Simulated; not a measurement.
Results of a calculation; reference values are marked as such.
Problem. Ds I, 110 electrons, occupied as [Rn] 5f14 6d8 7s1 6f1 (a chosen configuration; the ground configuration is not known). Level of theory: scalar-relativistic Kohn-Sham, LDA (Slater exchange, Perdew-Wang correlation), spin-polarised, spherical densities, point nucleus; open shells are filled with parallel spins first (spin-orbit coupling, left out, can overturn this in heavy ions) (a radial shooting solver on a logarithmic mesh with Libxc functionals). Some entries of the table are withheld. Estimate them.

orbital  occ.  eigenvalue (eV)  <r^2> (bohr^2)
1s up       1        -184104.5       0.0001481
1s down     1        -184104.5       0.0001481
2s up       1        -37156.29        0.002162
2s down     1        -37156.22        0.002162
2p up       3        -28084.41        0.002234
2p down     3        -28084.35        0.002234
3s up       1        -9901.240         0.01408
3s down     1        -9901.200         0.01408
3p up       3        -7479.971         0.01681
3p down     3        -7479.931         0.01681
3d up       5        -5992.804         0.01432
3d down     5        -5992.749         0.01432
4s up       1        -2797.603         0.06305
4s down     1        -2797.537         0.06305
4p up       3        -2015.699         0.07967
4p down     3        -2015.633         0.07967
4d up       5        -1449.914         0.08591
4d down     5        -1449.840         0.08591
4f up       7        -916.0225         0.07809
4f down     7        -915.9524         0.07809
5s up       1        -714.1506          0.2448
5s down     1        -714.0156          0.2448
5p up       3        -455.3135          0.3295
5p down     3        -455.1790          0.3295
5d up       5        -251.2232          0.4270
5d down     5        -251.0684          0.4268
6s up       1        -128.6348           1.049
6s down     1        -128.1014           1.045
5f up       7         -64.4108          0.6627
5f down     7         -64.1291          0.6592
6p up       3         -61.8014           1.690
6p down     3         -60.8527           1.677
7s up       1         -15.6526           6.727
7s down     0         -14.3038           6.952
6d up       5         -14.2016           3.896
6d down     3         -12.8322           3.937
7p up       0          -5.8863           14.78
7p down     0          -5.1152           16.32
7d up       0          -1.0950           132.0
7d down     0          -0.9359           137.8
6f up       1              (1)           313.7
6f down     0              (2)           354.6

Solution. 
(1) 6f up eigenvalue (eV): -0.4640
(2) 6f down eigenvalue (eV): -0.3393

The run behind this took 0.51 s of wall time on one thread (processor not recorded).
